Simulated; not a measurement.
F3S, charge -1, singlet, at a GFN2-xTB geometry (a state made from the parent by changing its charge) (a gas-phase anion, which may not be bound at this level); MP2/cc-pVDZ.

Here is a job for the program.
Input:
```yaml
crystal:
  periodic: [false, false, false]
  atoms:
    - {symbol: F, position_ang: [1.71325357, -0.67410845, 0.10089376]}
    - {symbol: S, position_ang: [0.19449596, 0.33154171, 0.05171025]}
    - {symbol: F, position_ang: [-1.41601136, 1.18079348, -0.02186657]}
    - {symbol: F, position_ang: [-0.64301281, -1.09609250, -0.17095651]}
basis:
  gaussian:
    orbitals: cc-pVDZ
total_charge: -1
magnetization: {spin_polarized: false}
correlation: {method: mp2, electrons: outside_noble_gas}
accuracy: high
```

It wrote (shortened):

```
Functional definition: HF
1218 factors; integrals over basis functions are off by at most 3.1e-9 eV
mean field evaluation 1: about -18931.2563 eV, gradient 3.0e1 eV
mean field evaluation 2: about -18931.8008 eV, gradient 3.0e1 eV
mean field evaluation 4: about -18933.6459 eV, gradient 3.1e0 eV
mean field evaluation 8: about -18933.6815 eV, gradient 1.1e-1 eV
mean field evaluation 16: about -18933.6816 eV, gradient 1.6e-7 eV
mean field -18933.68161006 eV, -695.7999654595 hartree, gradient 1.6e-8 eV, S^2 0.000000; 0 other end points of the search recorded, 0 dependent functions left out
8 core orbitals not correlated
reference -18933.68161006 eV, -695.7999654595 hartree; 14, 14 occupied and 38, 38 virtual orbitals, 1218 factors
second order -19.29540131 eV of doubles, -0.00000000 eV of singles
Total energy: -18952.97701137 eV, -696.5090583786 hartree
```
